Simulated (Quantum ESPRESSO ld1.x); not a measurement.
ld1.x (Quantum ESPRESSO 7.5) input

```
 &input
    zed=84.0,
    iswitch=1,
    rel=2,
    dft='BLYP',
    config='[Hg] 6p4',
    rel_dist='average',
    verbosity='high',
    lsmall=.true.,
    prefix='ld1',
    max_out_wfc=37,
    file_charge='ld1.rho',
 /
```

Output (excerpt):

```
     Program LD1 v.7.5 starts

     --------------------------- All-electron run ----------------------------

     dirac relativistic calculation

     atomic number is 84.00
     dft =BLYP   lsd =0 sic =0 latt =0  beta=0.20 tr2=1.0E-14
     Exchange-correlation= BLYP
                           (   1   3   1   3   0   0   0)
     mesh =2131 r(mesh) = 100.40211 a.u. xmin = -8.00 dx = 0.00800
     1 Ry =  13.60569312 eV, c = 137.03599908

     n l j   nl                  e(Ry)          e(Ha)          e(eV)
     Spin orbit split results
     1 0 0.5 1S 1( 2.00)   -6844.380457820   -3422.190228910 -93122.5401261
     2 0 0.5 2S 1( 2.00)   -1234.101001969    -617.050500985 -16790.7995156
     2 1 0.5 2P 1( 2.00)   -1186.091754589    -593.045877295 -16137.6004287
     2 1 1.5 2P 1( 4.00)   -1005.454037684    -502.727018842 -13679.8990860
     3 0 0.5 3S 1( 2.00)    -299.431591704    -149.715795852  -4073.9743481
     3 1 0.5 3P 1( 2.00)    -277.754021537    -138.877010768  -3779.0359807
     3 1 1.5 3P 1( 4.00)    -237.169703012    -118.584851506  -3226.8581973
     4 0 0.5 4S 1( 2.00)     -69.593093480     -34.796546740   -946.8622734
     4 1 0.5 4P 1( 2.00)     -60.132405516     -30.066202758   -818.1430562
     4 1 1.5 4P 1( 4.00)     -50.061390381     -25.030695191   -681.1199148
     3 2 1.5 3D 1( 4.00)    -201.841724804    -100.920862402  -2746.1965671
     3 2 2.5 3D 1( 6.00)    -193.274284795     -96.637142398  -2629.6306075
     5 0 0.5 5S 1( 2.00)     -12.571966797      -6.285983398   -171.0503222
     5 1 0.5 5P 1( 2.00)      -9.241797911      -4.620898955   -125.7410663
     5 1 1.5 5P 1( 4.00)      -7.241821502      -3.620910751    -98.5300010
     4 2 1.5 4D 1( 4.00)     -34.724115032     -17.362057516   -472.4456531
     4 2 2.5 4D 1( 6.00)     -32.845924258     -16.422962129   -446.8915658
     6 0 0.5 6S 1( 2.00)      -1.226644028      -0.613322014    -16.6893422
     5 2 1.5 5D 1( 4.00)      -2.562043910      -1.281021955    -34.8583832
     5 2 2.5 5D 1( 6.00)      -2.309096952      -1.154548476    -31.4168645
     4 3 2.5 4F 1( 6.00)     -12.896432871      -6.448216436   -175.4649080
     4 3 3.5 4F 1( 8.00)     -12.457065897      -6.228532949   -169.4870158
     6 1 0.5 6P 1( 1.33)      -0.534691256      -0.267345628     -7.2748452
     6 1 1.5 6P 1( 2.67)      -0.356668273      -0.178334137     -4.8527191
     Averaged results
     1 0     1S 1( 2.00)   -6844.380457820   -3422.190228910 -93122.5401261
     2 0     2S 1( 2.00)   -1234.101001969    -617.050500985 -16790.7995156
     2 1     2P 1( 6.00)   -1065.666609985    -532.833304993 -14499.1328669
     3 0     3S 1( 2.00)    -299.431591704    -149.715795852  -4073.9743481
     3 1     3P 1( 6.00)    -250.697809187    -125.348904593  -3410.9174584
     4 0     4S 1( 2.00)     -69.593093480     -34.796546740   -946.8622734
     4 1     4P 1( 6.00)     -53.418395426     -26.709197713   -726.7942953
     3 2     3D 1(10.00)    -196.701260799     -98.350630399  -2676.2569913
     5 0     5S 1( 2.00)     -12.571966797      -6.285983398   -171.0503222
     5 1     5P 1( 6.00)      -7.908480305      -3.954240152   -107.6003561
     4 2     4D 1(10.00)     -33.597200568     -16.798600284   -457.1132007
     6 0     6S 1( 2.00)      -1.226644028      -0.613322014    -16.6893422
     5 2     5D 1(10.00)      -2.410275735      -1.205137868    -32.7934720
     4 3     4F 1(14.00)     -12.645366029      -6.322683015   -172.0489696
     6 1     6P 1( 4.00)      -0.416009268      -0.208004634     -5.6600944

     final scf error:  2.0E-15 reached in  30 iterations

     Etot =  -44497.763324 Ry,  -22248.881662 Ha, -605422.912450 eV

     Ekin =   52306.946253 Ry,   26153.473126 Ha,  711672.258918 eV
     Encl = -113041.243045 Ry,  -56520.621523 Ha,-1538004.463117 eV
     Eh   =   17053.019212 Ry,    8526.509606 Ha,  232018.146218 eV
     Exc  =    -816.485744 Ry,    -408.242872 Ha,  -11108.854469 eV
```

Run on one thread of a shared host, so times are rough (Intel(R) Xeon(R) Processor @ 2.60GHz): 0.71 s of CPU time, 1.5 s wall, 30 iterations on 2131 mesh points.
